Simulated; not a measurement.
Intended: O2Si, triplet, at a GFN2-xTB geometry (a higher spin typed on purpose: for a closed-shell molecule this is an excited state), the program with CCSD/def2-SV(P).

Input for the program:
Input:
```yaml
crystal:
  periodic: [false, false, false]
  atoms:
    - {symbol: O, position_ang: [-1.25209476, 0.43857993, -0.24641232]}
    - {symbol: Si, position_ang: [-0.03540361, -0.36887068, 0.27017815]}
    - {symbol: O, position_ang: [1.31405109, 0.20694376, -0.22639944]}
basis:
  gaussian:
    orbitals: def2-SV_P_.json
magnetization: {spin_polarized: true, initial_magnetization: 2}
correlation: {method: "RI-MP2"}
```
The basis file holds def2-SV(P) in the JSON format of the Basis Set Exchange.

Output, abridged:

```
Error: YAML parse error: error: line 11 column 23: unknown variant `RI-MP2`, expected one of mp2, rpa, ccsd, ccsd_t, bccd, bccd_t, ccsdt, ccsdt_q, ccsdt_q_b, ccsdtq, fci, sc_nevpt2, fic_nevpt4_sd, fic_mrcisd_q, fic_mrcisd_q_relaxed
  --> <input>:11:23
   |
 9 |     orbitals: def2-SV_P_.json
10 | magnetization: {spin_polarized: true, initial_magnetization: 2}
11 | correlation: {method: "RI-MP2"}
   |                       ^ unknown variant `RI-MP2`, expected one of mp2, rpa, ccsd, ccsd_t, bccd, bccd_t, ccsdt, ccsdt_q, ccsdt_q_b, ccsdtq, fci, sc_nevpt2, fic_nevpt4_sd, fic_mrcisd_q, fic_mrcisd_q_relaxed
```

Question: Diagnose this run.

Answer: `RI-MP2` is another program's keyword, and it names MP2 (`mp2` here), not the intended CCSD. The program stops before any SCF cycle: `Error: YAML parse error: error: line 11 column 23: unknown variant 'RI-MP2', expected one of mp2, rpa, ccsd, ccsd_t, bccd, bccd_t, ccsdt, ccsdt_q, ccsdt_q_b, ccsdtq, fci, sc_nevpt2, fic_nevpt4_sd, fic_mrcisd_q, fic_mrcisd_q_relaxed`. Mend: ccsd.
```diff
 magnetization: {spin_polarized: true, initial_magnetization: 2}
-correlation: {method: "RI-MP2"}
+correlation: {method: ccsd}
```
The mended run converges to -438.78803 Eh, but the program marks the result as in doubt, and the T1 diagnostic is large (0.077): single-reference CCSD is questionable for this triplet.
